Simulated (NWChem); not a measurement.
```
            SMILES         formula  geometry optimised at
-  ---------------  --------------  ---------------------
A        [Br][PbH]  PbHBr, singlet          PBE0/def2-SVP
B     [F][SnH2][F]          SnH2F2          PBE0/def2-SVP
C       N[SiH](N)O         SiN2H6O          PBE0/def2-SVP
D  [SH][Cu]<-[OH2]          CuH3SO          PBE0/def2-SVP
```

Task: Rank by vertical ionisation energy (ΔSCF), lowest first, as NWChem gives it at r2SCAN/def2-SVPD; def2 core potentials past Kr. Flexible species stand in one conformer each, which need not be the lowest.

Result: D (7.76 eV), A (9.01 eV), C (9.33 eV), B (11.99 eV)
